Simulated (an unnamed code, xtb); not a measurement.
Species: NiH, charge 0, multiplicity 2. The spin state was set by rule; other spins were not relaxed. SMILES: [NiH]

Atoms: Ni1, H2. Bonds: Ni1-H2.

Optimised bond lengths (Å) and angles (degrees) at several levels: GFN1-xTB with xtb; GFN2-xTB with xtb; HF/def2-TZVP with the unnamed code; SVWN5/def2-TZVP with the unnamed code; PBE0/def2-TZVP with the unnamed code; wB97X-V/def2-TZVP with the unnamed code; MP2/def2-TZVP with the unnamed code.

| coordinate | GFN1-xTB | GFN2-xTB | HF/def2-TZVP | SVWN5/def2-TZVP | PBE0/def2-TZVP | wB97X-V/def2-TZVP | MP2/def2-TZVP |
|---|---|---|---|---|---|---|---|
| Ni1-H2 | 1.403 | 1.516 | 1.633 | 1.448 | 1.473 | 1.478 | 1.505 |

The HF, DFT and MP2 runs are unrestricted. The HF and MP2 lengths rest on a heavily spin-contaminated determinant: ⟨S²⟩ is 1.74 for HF and 1.72 for the MP2 reference, against 0.75 for a pure doublet. The three density functionals give 0.75 to 0.76.
